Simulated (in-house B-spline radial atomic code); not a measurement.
Settings and results of a run for Ac IV (Ac3+). Method: scalar-relativistic (X2C) TPSS, spin-polarised, spherical fractional occupations, Fermi nucleus of rms radius 5.66974 fm. Calculated with an all-electron radial atomic-structure program (B-spline basis).

Command:
```bash
python run_scf.py task.json out
```
Settings (nuclear radius in fm, mass in u):
```
Z                89
configuration    [Xe] 4f14 5d10 6s2 6p6
hamiltonian      x2c
method           tpss,tpss
spin_polarised   True
nucleus          fermi
rms_radius       5.66974
atomic_mass      227.02775
speed_of_light   137.035999084
```

Output (hartree, bohr):
```
 radial grid: 77 intervals, B-splines of order 8, outer radius 51.8919 bohr

 iter        energy (Eh)    residual
    1      -25709.606269    1.33e-01
    2      -25709.611642    2.56e-03
    3      -25709.611743    6.75e-04
    4      -25709.611743    3.04e-04
    5      -25709.611744    2.47e-05
    6      -25709.611744    2.03e-06
    7      -25709.611744    9.78e-07
    8      -25709.611744    6.26e-07

 total energy                    -25709.61174
 kinetic                           30970.5797
 electron-nucleus                 -65846.5875
 Hartree                            9621.6545
 exchange-correlation               -455.2585

 orbital      occ     eigenvalue          <r>       <r^2>       <1/r>       r_max
 1s up      1.000     -3918.4889    0.0134082 0.000258309     132.407    0.007556
 1s down    1.000     -3918.4889    0.0134082 0.000258309     132.407    0.007556
 2s up      1.000      -723.7764    0.0592077  0.00422529     31.5324     0.05056
 2s down    1.000      -723.7764    0.0592077  0.00422529     31.5324     0.05056
 2p up      3.000      -612.3878    0.0548208  0.00369901     23.6998     0.04219
 2p down    3.000      -612.3878    0.0548208  0.00369901     23.6998     0.04219
 3s up      1.000      -181.2137     0.154564   0.0274955       11.18      0.1436
 3s down    1.000      -181.2137     0.154564   0.0274955       11.18      0.1436
 3p up      3.000      -149.8129     0.157597   0.0289342     9.13539      0.1449
 3p down    3.000      -149.8129     0.157597   0.0289342     9.13539      0.1449
 3d up      5.000      -119.1989     0.144165   0.0243096     8.30946      0.1187
 3d down    5.000      -119.1989     0.144165   0.0243096     8.30946      0.1187
 4s up      1.000       -45.6959     0.337682    0.128839     4.68438       0.321
 4s down    1.000       -45.6959     0.337682    0.128839     4.68438       0.321
 4p up      3.000       -35.3472     0.361002    0.148166     3.95698        0.34
 4p down    3.000       -35.3472     0.361002    0.148166     3.95698        0.34
 4d up      5.000       -23.8823     0.377461    0.164157     3.51624       0.345
 4d down    5.000       -23.8823     0.377461    0.164157     3.51624       0.345
 5s up      1.000       -10.4330     0.716238    0.573435     2.01127      0.6762
 5s down    1.000       -10.4330     0.716238    0.573435     2.01127      0.6762
 5p up      3.000        -7.2977     0.802848     0.72356      1.6962      0.7471
 5p down    3.000        -7.2977     0.802848     0.72356      1.6962      0.7471
 4f up      7.000       -11.8317     0.379123    0.169158     3.15123      0.3023
 4f down    7.000       -11.8317     0.379123    0.169158     3.15123      0.3023
 5d up      5.000        -3.7457      0.96112     1.05097     1.37414      0.8562
 5d down    5.000        -3.7457      0.96112     1.05097     1.37414      0.8562
 6s up      1.000        -2.2776      1.59788     2.84574    0.833472       1.467
 6s down    1.000        -2.2776      1.59788     2.84574    0.833472       1.467
 6p up      3.000        -1.5236      1.91786     4.11072    0.671339       1.733
 6p down    3.000        -1.5236      1.91786     4.11072    0.671339       1.733
```

Run time, properties included: 0.73 s on 1 thread of Arm Neoverse V1, with other jobs on the host.

One-electron X2C: radii and densities carry no picture-change correction, so inner-shell <1/r> comes out high (for 1s by about 2 % at Z = 33, 5 % at 54, 10 % at 75, 30 % at 118) and <r> low.
